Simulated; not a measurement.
C₁₄H₁₄Ru⁺, that is Ru(C5H4vinyl)2 with one electron fewer. Charge 1, multiplicity 2. Geometry PBE0-D4/def2-SVP, that of the neutral singlet.

```xyz
29

Ru    0.1633   -0.1224   -0.0054
C    -0.8026   -1.3260   -1.5415
C    -0.6485   -1.1150   -2.9783
C    -1.5620   -0.5788   -3.7959
C     0.0483   -2.1584   -0.7343
C    -0.4254   -2.1198    0.6112
C    -1.5645   -1.2572    0.6525
C    -1.7952   -0.7644   -0.6677
H     0.3111   -1.4451   -3.3930
H    -1.3593   -0.4550   -4.8621
H    -2.5400   -0.2488   -3.4330
H     0.8949   -2.7367   -1.1022
H     0.0024   -2.6557    1.4571
H    -2.1497   -1.0135    1.5381
H    -2.5901   -0.0813   -0.9624
C     1.1100    1.0964    1.5308
C     1.0168    0.8416    2.9657
C     0.2812    1.5370    3.8408
C     2.1129    0.5464    0.6590
C     1.8806    1.0333   -0.6621
C     0.7285    1.8785   -0.6237
C     0.2504    1.9149    0.7214
H     1.6238    0.0028    3.3260
H     0.2684    1.2727    4.9006
H    -0.3286    2.3916    3.5329
H     2.9242   -0.1110    0.9692
H     2.4773    0.8047   -1.5439
H     0.2886    2.3982   -1.4738
H    -0.6168    2.4708    1.0740
```

In the def2 sets Ru takes a core potential; there is no spin–orbit coupling.

Problem. Estimate the α-spin orbital energies around the gap (eV) with PBE-D4/def2-SVP, r2SCAN-D4/def2-SVP, PBE0-D4/def2-SVP.

Solution. 
```csv
orbital,PBE-D4/def2-SVP,r2SCAN-D4/def2-SVP,PBE0-D4/def2-SVP
HOMO−5,-11.11,-11.54,-12.81
HOMO−4,-10.42,-10.65,-11.92
HOMO−3,-10.31,-10.58,-11.65
HOMO−2,-10.18,-10.56,-11.50
HOMO−1,-9.80,-10.22,-11.40
HOMO,-9.61,-9.77,-10.46
LUMO,-6.10,-6.06,-5.26
LUMO+1,-5.46,-5.44,-4.65
LUMO+2,-5.36,-5.21,-4.35
LUMO+3,-4.69,-4.55,-3.70
LUMO+4,-4.05,-3.84,-3.05
LUMO+5,-3.15,-2.93,-2.31
β HOMO,-9.48,-9.60,-10.29
β LUMO,-9.39,-9.16,-8.24
```

Wall times with 29 atoms in the input: PBE-D4/def2-SVP single point, 30 s; r2SCAN-D4/def2-SVP single point, 59 s; PBE0-D4/def2-SVP single point, 3.4 min. They ran on 4 threads of Arm Neoverse V2. Launch command: `dft run in.yaml --threads 4 --pin off --events-out ev --progress --plain --max-ram 6963MiB`. Each time covers all that its run computed. The hosts were shared, so the times are rough. The program was a development build.
